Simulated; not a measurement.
Values are calculated unless marked as measured or tabulated.
Md2+, configuration [Rn] 5f13.

Level of theory: Dirac Kohn-Sham, PBE, spin-unpolarised, spherical densities, finite nucleus; open shells fill j = l - 1/2 first; Fermi nuclear charge, rms radius 5.89 fm (estimated from 0.836 A^(1/3) + 0.57 fm) (a radial shooting solver on a logarithmic mesh with Libxc functionals).

Energy parts (eV):
| part | energy |
|---|---|
| total | -974452.17 |
| kinetic | 1263215.34 |
| electron-nucleus | -2579438.93 |
| Hartree | 357327.92 |
| exchange-correlation | -15556.50 |

Orbitals (lengths in bohr, moments of r in powers of bohr):
orbital  occ.  eigenvalue (eV)       <r^4>
1s1/2       2        -145778.6   1.174e-07
2s1/2       2        -28254.43  0.00001510
2p1/2       2        -27381.33   8.324e-06
2p3/2       4        -21223.03  0.00001881
3s1/2       2        -7346.043   0.0005366
3p1/2       2        -6935.789   0.0004450
3p3/2       4        -5482.587   0.0008031
3d3/2       4        -4836.857   0.0004956
3d5/2       6        -4559.840   0.0005824
4s1/2       2        -1977.221     0.01041
4p1/2       2        -1784.765     0.01031
4p3/2       4        -1388.526     0.01736
4d3/2       4        -1084.903     0.01725
4d5/2       6        -1014.963     0.01976
4f5/2       6        -614.8493     0.01815
4f7/2       8        -595.3054     0.01935
5s1/2       2        -465.6968      0.1681
5p1/2       2        -385.4844      0.1929
5p3/2       4        -282.0728      0.3300
5d3/2       4        -164.7089      0.5049
5d5/2       6        -149.4806      0.5913
6s1/2       2         -76.2230       4.188
6p1/2       2         -52.3501       6.786
6p3/2       4         -36.7324       14.63
5f5/2       6         -21.2651       4.307
5f7/2       7         -19.1164       5.297

The highest occupied level is 5f7/2 at -19.116 eV. The electron density at the nucleus is 1.328e+07 e/bohr^3. For comparison, the ionisation energy in NIST's Atomic Spectra Database is 24.3 eV (semi-empirical). In exact Kohn-Sham theory the highest level is minus the ionisation energy, but local and semilocal functionals leave it too shallow, through self-interaction and a potential that decays too fast; potentials with the right tail come closer. The density falls to 0.001 e/bohr^3 at r = 3.49 bohr.

Beside tabulated values, note that spin-unpolarised runs miss the spin-polarisation part of the exchange energy of open shells.

Time and hardware: the calculation behind this took 0.17 s (wall time) on one thread (processor not recorded).
